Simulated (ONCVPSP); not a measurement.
# Hardness and transferability of assorted potentials

Generated with ld1.x 7.5 (TM, RRKJ, ultrasoft, PAW), atompaw 4.2 or ONCVPSP 4.0.1. The cutoff is in Ry: for ld1.x and atompaw files where the sum of valence levels is converged to 10 mRy in a Bessel basis, for ONCV files where the hardest occupied wave has 1 mHa per electron of residual kinetic energy. The error is the largest all-electron minus pseudo excitation energy over each file’s own four to seven test configurations (ionisations up to +4, promotions, holes and added fractions of an electron), all of which were solved. The labels leave out finer settings (local radius, basis sizes, second energies), which also bear on the numbers. Spin-polarised tests are not counted. The rows are a selection from randomly drawn settings: files with unsolved tests, undetermined cutoffs or missed reference levels are left out.

A true bound ghost makes a file unfit for plane-wave use even where its test errors are small: the radial tests pick states by their node count and pass the ghost by.

```csv
element,potential,cutoff (Ry),largest error (meV),bound ghosts
Cl,"ONCV, PBE, non-relativistic, rc 1.30/1.30 (sp), local p, core correction yes, reference 3s2 3p4.5, qcut 4.7/6.2, projectors 2/0",86,+2.2,none
Br,"ONCV, PBEsol, scalar-relativistic, rc 1.20/1.40/1.50 (spd), local smoothed, core correction yes, reference 4s2 4p3, qcut 4.3/4.8/6.5, projectors 2/2/2",48,-12,none
Nb,"ONCV, LDA (Perdew-Wang 92), non-relativistic, rc 2.20/1.20/2.30 (spd), local smoothed, core correction yes, reference 4s2 4p6 4d4 5s1, qcut 6.5/7.3/6.9, projectors 2/2/3",50,+11,s
Sm,"ONCV, PBE, scalar-relativistic, rc 2.50/3.54/3.02 (spd), local smoothed, core correction yes, reference 5s2 5p6 5d1 6s1.5 6p0.5, qcut 6.3/5.7/3.1, projectors 2/2/2",32,+5.8,none
Tl,"ONCV, PBE, scalar-relativistic, rc 1.55/1.10/1.80 (spd), local smoothed, core correction yes, reference 5s2 5p6 5d10 6s2, qcut 5.9/7.7/7, projectors 2/2/2",181,-45,none
Rn,"ONCV, LDA (Perdew-Zunger), scalar-relativistic, rc 1.40/1.10/1.80 (spd), local smoothed, core correction yes, reference 5s2 5p6 5d10 6s2 6p4, qcut 10/12.7/6.8, projectors 2/2/2",122,-15,none
```

**Question.** Fill in the row for Ge: ONCV, PBE, scalar-relativistic, rc 1.75/1.70/1.25/1.30 (spdf), local smoothed, core correction no, reference 3d10 4s2 4p1.5, qcut 3.9/5.6/13.4/9.1, projectors 3/3/2/3.

**Answer.** cutoff 139 Ry, largest error -0.7 meV, bound ghosts: p.

Run times: 7 timed runs behind this needed 2.9 to 9.1 s of wall time each (median 3.9 s), on one thread (processor not recorded).
